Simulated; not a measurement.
Spin states of IrH5, started square pyramidal. Each multiplicity (1, 3, 5) was relaxed separately, from its own r2SCANh/def2-TZVP with def2 ECPs geometry; that of the singlet:

```xyz
6

Ir     0.1373    -0.0740     0.4583
H     -0.5679     0.5735     1.7331
H      1.1885    -0.7562    -0.8019
H      0.1156     1.3169    -0.1700
H     -1.2718    -0.3308    -0.0804
H      0.3981    -0.7295    -1.1391
```

Charge 0. Energies are electronic, without zero-point terms. Only these multiplicities were tried. The multiplicity alone is fixed; the spatial state is the one that the search reached.

Results with CCSD(T)/def2-TZVP with def2 ECPs (restricted for the singlet, unrestricted otherwise):

```json
[
 {"state": "singlet", "ΔE (kcal/mol)": "0.0", "<S²> of the reference": "0.00", "point group": "C1", "bonding": "formed H–H, centre five-coordinate with largest angles of 170° and 163°, with a short H···H contact of 0.84 Å (bonds: 1 H–H, 5 H–Ir); an H2 unit (H–H 0.84 Å) sits side-on at Ir", "Hessian": "minimum"},
 {"state": "triplet", "ΔE (kcal/mol)": "44.3", "<S²> of the reference": "2.03", "point group": "Cs", "bonding": "5 H–Ir bonds as at the start, no H–H bond, five-coordinate with largest angles of 137° and 137°", "Hessian": "not tested (no Hessian)"},
 {"state": "quintet", "ΔE (kcal/mol)": "96.5", "<S²> of the reference": "6.01", "point group": "C4v", "bonding": "5 H–Ir bonds as at the start, no H–H bond, five-coordinate with largest angles of 126° and 126°", "Hessian": "not tested (no Hessian)"}
]
```

- singlet: distances Ir1–H2 1.595 Å, Ir1–H3 1.785 Å, Ir1–H4 1.533 Å, Ir1–H5 1.536 Å, Ir1–H6 1.756 Å; angles at Ir1 27, 76, 87, 88, 88, 90, 93, 103, 163, 170°.
- triplet: distances Ir1–H2 1.613 Å, Ir1–H3 1.613 Å, Ir1–H4 1.595 Å, Ir1–H5 1.528 Å, Ir1–H6 1.618 Å; angles at Ir1 65, 69, 69, 72, 86, 86, 107, 107, 137, 137°.
- quintet: distances Ir1–H2 1.649 Å, Ir1–H3 1.638 Å, Ir1–H4 1.637 Å, Ir1–H5 1.637 Å, Ir1–H6 1.638 Å; angles at Ir1 78, 78, 78, 79, 117, 117, 117, 117, 126, 126°.

Frozen orbitals beyond the core potentials: 0. Spin–orbit coupling is left out, which matters for heavy atoms.
